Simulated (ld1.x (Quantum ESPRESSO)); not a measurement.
**uranium: PAW pseudisation with LDA (PZ), scalar-relativistic reference atom.**

- Element: uranium (U)
- Generator: ld1.x (Quantum ESPRESSO) 7.5
- Type: PAW
- Functional: LDA (PZ)
- Relativity: scalar-relativistic
- Frozen core: [Rn]
- Valence charge: 6
- Reference configuration: 5f3 6d1 7s0 7p0 (charge +2)
- Partial waves: 7s (bound, empty): rcut 3.00, rcutus 3.65 bohr; 7s channel at 2.9 Ry: rcut 3.00, rcutus 3.65 bohr; 7p (bound, empty): rcut 3.05, rcutus 3.45 bohr; 7p channel at 0.5 Ry: rcut 3.05, rcutus 3.45 bohr; 6d (bound): rcut 2.50, rcutus 3.45 bohr; 6d channel at -0.1 Ry: rcut 2.50, rcutus 3.45 bohr; 5f (bound): rcut 1.15, rcutus 1.30 bohr; 5f channel at -0.65 Ry: rcut 1.15, rcutus 1.30 bohr
- Local potential: all-electron potential smoothed inside 1.00 bohr (lloc = -1)
- Core correction: Bessel-smoothed model core inside 1.30 bohr
- Augmentation charge: BESSEL, radius 1.15 bohr

(1) Does the potential have ghost states?

(2) Is the overlap operator S = 1 + Σ q|β⟩⟨β| positive definite (Bessel basis up to 400 Ry)?

Answers

(1) Ghost states, extra bound levels that the all-electron valence spectrum of the same l lacks: p at -224.3 eV, p at -41.9 eV (s, d not tested). A true bound ghost makes a file unfit for plane-wave use.

(2) No: its lowest eigenvalue is -0.489, in the s channel, so the generalised eigenproblem breaks down once the basis is large enough.

Test run stopped at test 1 of 9 (negative rho).

Its overlap operator is not positive definite in a basis up to 400 Ry (lowest eigenvalue s -0.49, d -0.46), so the file is unfit for use: the generalised eigenproblem breaks down once the basis is large enough, and its test numbers describe a broken file.

Cost: the calculation behind this took 1.1 s (wall time) on one thread (processor not recorded).
